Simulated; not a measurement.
The palladium ion Pd4+, 42 electrons, occupied as [Kr] 4d6 (the NIST ground configuration). Method: scalar-relativistic Kohn-Sham, BLYP, spin-unpolarised, spherical densities, finite nucleus; Fermi nuclear charge, rms radius 4.5318 fm; computed with a radial shooting solver on a logarithmic mesh with Libxc functionals.

Normalised radial functions P(r) = r R(r), r in bohr:

```
   r/bohr * 3s (the largest magnitude, 1.83, reaches the edge; | marks zero)
 0.001088                             | *
 0.001257                             | *
  0.00144                             | *
 0.001663                             | *
 0.001921                             |  *
   0.0022                             |  *
 0.002541                             |  *
 0.002935                             |   *
 0.003362                             |   *
 0.003883                             |    *
 0.004485                             |    *
 0.005138                             |     *
 0.005934                             |     *
 0.006853                             |      *
 0.007851                             |      *
 0.009067                             |       *
  0.01047                             |       *
    0.012                             |        *
  0.01385                             |        *
    0.016                             |        *
  0.01833                             |        *
  0.02117                             |       *
  0.02445                             |      *
  0.02801                             |     *
  0.03235                             |   *
  0.03736                             | *
   0.0428                            *|
  0.04943                         *   |
  0.05709                     *       |
  0.06541                  *          |
  0.07554                *            |
  0.08724              *              |
  0.09995              *              |
   0.1154                *            |
   0.1333                   *         |
   0.1527                         *   |
   0.1764                             |  *
   0.2037                             |         *
   0.2334                             |                *
   0.2695                             |                      *
   0.3113                             |                          *
   0.3566                             |                          *
   0.4118                             |                        *
   0.4756                             |                    *
   0.5449                             |               *
   0.6293                             |          *
   0.7268                             |     *
   0.8327                             |  *
   0.9616                             | *
    1.111                             |*
    1.272                             *
    1.469                             *
    1.697                             *
    1.944                             *
    2.245                             *
    2.593                             *
    2.971                             *
    3.431                             *
    3.963                             *
     4.54                             *
    5.243                             *
    6.055                             *
    6.937                             *
    8.012                             *
```

3s: eigenvalue -695.57 eV, 2 radial nodes at r = 0.0404, 0.168 bohr, <r> = 0.379 bohr, 90 % of the charge inside 0.559 bohr.

Time and hardware: the calculation behind this took 0.16 s of wall time on one thread (processor not recorded).
